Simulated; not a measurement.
Reactions of CH4CdO, SMILES `[CH3][Cd][OH]`.

Program: an electronic-structure code. Geometries: PBE0-D4/def2-TZVP. ΔE: electronic, gas phase. CCSD(T)/CBS adds triple-zeta CCSD(T) − MP2 to the extrapolated MP2 energy (def2 sets, frozen cores). This one scheme is used for every species. Functionals use def2-TZVPP. Elements past krypton have def2 core potentials. For Cd, Ge, In outer-core shells are correlated without core-valence functions, which leaves a few kJ/mol of doubt a bond. Scalar relativity is left out up to krypton. Each species was taken in one conformer, which may not be the lowest. Close contacts that the SMILES don't draw, and that count in the energies: O···B 1.68 Å in `BCO`.

```tsv
reaction	ωB97M-V (kJ/mol)	HF/CBS(def2) (kJ/mol)	B2PLYP (kJ/mol)
`[CH3][Cd][OH]` + `CC(C)O[Si]F` → `CC(C)[O][Cd][OH]` + `C[Si]F`	165	159	165
`[CH3][Cd][OH]` + H–F → `[OH][Cd][F]` + CH₄	-50	-80	-51
`[CH3][Cd][OH]` + `C[O][Al]([OH])[SiH3]` → `C[O][Cd][OH]` + `[CH3][Al]([OH])[SiH3]`	134	135	136
`[CH3][Cd][OH]` + `[SiH3][O][InH][O][SiH3]` → `[OH][Cd][O][SiH3]` + `[CH3][InH][O][SiH3]`	29	20	29
`[CH3][Cd][OH]` + `[SH][GeH]` → `[CH3][Cd][SH]` + `[OH][GeH]`	-59	-69	-54
`[CH3][Cd][OH]` + `C[O][Zn][NH2]` → `[CH3][Cd][NH2]` + `C[O][Zn][OH]`	5	1	4
`[CH3][Cd][OH]` + `BCC(C)C` → `[CH3][Cd][CH](C)C` + `BCO`	118	159	121
`[CH3][Cd][OH]` + H₂O → `[OH][Cd][OH]` + CH₄	-17	-32	-21
```

Problem. Give the CCSD(T)/CBS values in the same order. (An estimate is asked.)

Solution. The calculation gave: 160, -44, 135, 33, -54, 3, 126, -16 kJ/mol.

Largest T1 diagnostic: 0.017, for `[OH][Cd][F]`.

Wall-clock times of runs on species here (2 to 16 atoms): PBE0-D4/def2-TZVPP single point (24 runs), 0.15 to 9 s each on 2 to 4 threads, plus one NVIDIA H100 GPU for 2 of the runs; PBE0-D4/def2-TZVP vibrational analysis (23 runs), 0.8 s to 8 min each on 2 to 4 threads, plus one NVIDIA H100 GPU for 4 of the runs. They ran on various AMD EPYC, Arm Neoverse and Intel Xeon processors (where recorded). Some hosts and some GPUs were shared, so the times are rough. The program was a development build.
